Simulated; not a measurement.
Q: All-electron atom: the actinium ion Ac43+ in [Kr] 4d10 (the NIST ground configuration). Calculated with a radial shooting solver on a logarithmic mesh with Libxc functionals: scalar-relativistic Kohn-Sham, exchange-only LDA, spin-polarised, spherical densities, point nucleus. Some entries of the table are withheld. Estimate them.

| orbital | occ. | eigenvalue (eV) | <r^2> (bohr^2) | r(max) (bohr) |
|---|---|---|---|---|
| 1s | 2 | -108933.0 | 0.0002870 | 0.008610 |
| 2s | 2 | -21655.81 | 0.004309 | 0.05079 |
| 2p | 6 | -18486.87 | 0.003794 | 0.04304 |
| 3s | 2 | -6803.340 | 0.02728 | (1) |
| 3p | 6 | -5913.057 | 0.02878 | 0.1451 |
| 3d | 10 | -5112.692 | 0.02380 | 0.1184 |
| 4s | 2 | -2913.373 | 0.1136 | (2) |
| 4p | 6 | (3) | 0.1263 | 0.3252 |
| 4d | 10 | -2283.138 | 0.1282 | 0.3215 |

A: 
(1) 3s r(max) (bohr): 0.1433
(2) 4s r(max) (bohr): 0.3094
(3) 4p eigenvalue (eV): -2596.563

Cost: the run behind this took 0.21 s of wall time on one thread (processor not recorded).
